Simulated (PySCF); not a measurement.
PySCF input file for Al(H)2(Cl)(SH2) (AlClH₄S), SMILES S.[AlH2][Cl] (of its parts, which are bonded in the computed structure), neutral, multiplicity 1, HF/pcSseg-2. The structure is a stationary point at B3LYP-D3(BJ)/def2-TZVP.

```python
import numpy as np
from pyscf import gto, scf, dft
from pyscf.prop.nmr import rhf as nmr

mol = gto.M(
    atom='''
    Al   -1.05152529    0.30868564    0.00000000
    H    -1.76904250    0.09457299    1.38740091
    H    -1.76904250    0.09457298   -1.38740092
    Cl    0.59301703    1.68637124   -0.00000000
    S     0.30181116   -1.86801752   -0.00000000
    H     1.14882283   -1.49104497    0.97457850
    H     1.14882283   -1.49104497   -0.97457850
    ''',
    basis='pcSseg-2',
    charge=0,
    spin=0,
    max_memory=1600,
    verbose=3,
)
mf = scf.RHF(mol).density_fit(auxbasis='def2-universal-jkfit')
mf.conv_tol = 1e-10
mf.max_cycle = 100
mf.kernel()
n = nmr.NMR(mf)
n.verbose = 2
n.max_cycle_cphf = 60
sigma = n.kernel()
print('atom   isotropic/ppm   span/ppm')
for i, s in enumerate(sigma):
    w = np.linalg.eigvalsh((s + s.T) / 2)
    print(f'{mol.atom_symbol(i):2s}{i + 1:3d} {w.mean():14.3f} {w[2] - w[0]:11.3f}')
```

Program output:

```
converged SCF energy = -1101.39577252988
atom   isotropic/ppm   span/ppm
Al  1        460.029      91.213
H   2         27.629       8.323
H   3         27.629       8.323
Cl  4       1007.739     119.378
S   5        651.924     241.974
H   6         28.917      14.813
H   7         28.917      14.813
```

The run converged.
